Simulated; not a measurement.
Reactions of `FBB(F)F`.

Isolated molecules relaxed with PBE0-D4/def2-TZVP; ΔE leaves out vibrations. CCSD(T)/CBS is the MP2 limit (def2-TZVPP, def2-QZVPP) plus CCSD(T) − MP2 in def2-TZVPP, frozen cores. This one scheme is used for every species. DFT in def2-TZVPP. For Ge outer-core shells are correlated without core-valence functions, which leaves a few kJ/mol of doubt a bond. Scalar relativity is left out up to krypton. One conformer a species, not always the lowest.

```tsv
reaction	ωB97X-V (eV)	CCSD(T)/CBS(def2) (eV)
`FBB(F)F` + NH₃ → `NBF` + `FBF`	-1.75	-1.77
`FBB(F)F` + `C=N` → `C=NBF` + `FBF`	-1.27	-1.29
`FBB(F)F` + H–F → `FB(F)F` + `BF`	-1.75	-1.74
`FBB(F)F` + `O=C=[N][AlH2]` → `O=C=NB(F)F` + `F[BH][AlH2]`	0.69	0.70
`FBB(F)F` + `N[CH2][GeH3]` → `FB[CH2][GeH3]` + `NB(F)F`	-2.69	-2.76
`FBB(F)F` + `CCO` → `CCOB(F)F` + `BF`	-1.70	-1.73
`FBB(F)F` + `[SH][GeH3]` → `F[BH][GeH2][SH]` + `FBF`	-0.18	-0.25
`FBB(F)F` + `O[SiH2]S` → `O[SiH2]SBF` + `FBF`	-1.13	-1.18
```

Largest T1 diagnostic: 0.016, for `O=C=[N][AlH2]`.

Wall times of runs on species here: PBE0-D4/def2-TZVP vibrational analysis (20 runs), 1.2 s to 4.2 min each. They ran on 2 to 4 threads of various AMD EPYC, Arm Neoverse and Intel Xeon processors (where recorded). Some shared hosts; development build.
